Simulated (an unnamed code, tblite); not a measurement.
Cost and result up the ladder for trans-NiI2(SMe2)2 (C₄H₁₂I₂NiS₂) (21 atoms). Charge 0, multiplicity 1. Geometry: PBE-D4/def2-SVP.

```xyz
21

Ni   -0.0695   -0.0770   -0.0023
I    -1.3569    2.0397    0.4801
S     0.7962   -0.2614    2.0315
C    -0.5222   -1.2023    2.8709
C     0.7744    1.2406    3.0726
H    -1.4786   -0.6490    2.8050
H    -0.2320   -1.3661    3.9275
H    -0.5993   -2.1708    2.3433
H    -0.2399    1.6730    3.1504
H     1.1797    0.9527    4.0631
H     1.4460    1.9750    2.5909
I     1.0613   -2.2902   -0.4277
S    -0.8444    0.1710   -2.0674
C    -0.6299   -1.2327   -3.2182
C     0.4555    1.2649   -2.7343
H     0.4163   -1.5884   -3.2455
H    -0.9744   -0.8871   -4.2133
H    -1.2805   -2.0496   -2.8561
H     1.4460    0.7817   -2.6292
H     0.2358    1.4787   -3.7991
H     0.4165    2.1974   -2.1420
```

The unnamed code on 2 threads of AMD EPYC 7R13 on a shared host and a share (18 GiB) of an NVIDIA H100 80GB HBM3; xTB runs through tblite. Times are rough, summed over both states, and most runs start from the orbitals of an earlier one. No level here is sound enough to serve as a yardstick. The other state is a doublet.

In the def2 sets I takes a core potential; there is no spin–orbit coupling. The xTB rows come from tblite. LC-ωPBE has ω = 0.4 bohr⁻¹. B3LYP takes the VWN-RPA correlation. Single mean-field runs in def2-TZVP are fitted with def2-universal-jkfit. The order of the spin states hangs on the level: the triplet lies 0.16 eV below the singlet at PBE0-D4/def2-TZVP, but 0.37 eV above it at PBE-D4/def2-TZVP.

Run but left out: PBE-QIDH/def2-TZVP (singlet: restricted singlet, unstable towards broken spin symmetry).

Raw xTB energies of ions are shifted by several eV.

```tsv
level	functions	vertical IE (eV)	remarks
B3LYP-D4/def2-TZVP (with forces)	415	7.52	restricted SCF unstable in HF (singlet)
PBE-D4/def2-TZVP	415	7.13	restricted SCF unstable in HF (singlet)
GFN1-xTB	85	12.28	–
PBE0-D4/def2-TZVP (with forces)	415	7.48	restricted SCF unstable in HF (singlet)
LC-ωPBE/def2-TZVP	415	8.03	restricted SCF unstable in HF (singlet)
r2SCAN-D4/def2-TZVP	415	7.19	restricted SCF unstable in HF (singlet)
GFN2-xTB	73	12.56	–
```

Question: Estimate how long each takes.

Answer: PBE-D4/def2-TZVP 7.8 s; r2SCAN-D4/def2-TZVP 9.9 s; B3LYP-D4/def2-TZVP (with forces) 12 s; LC-ωPBE/def2-TZVP 14 s; PBE0-D4/def2-TZVP (with forces) 16 s. On shared hardware such times vary by a factor of up to 3.
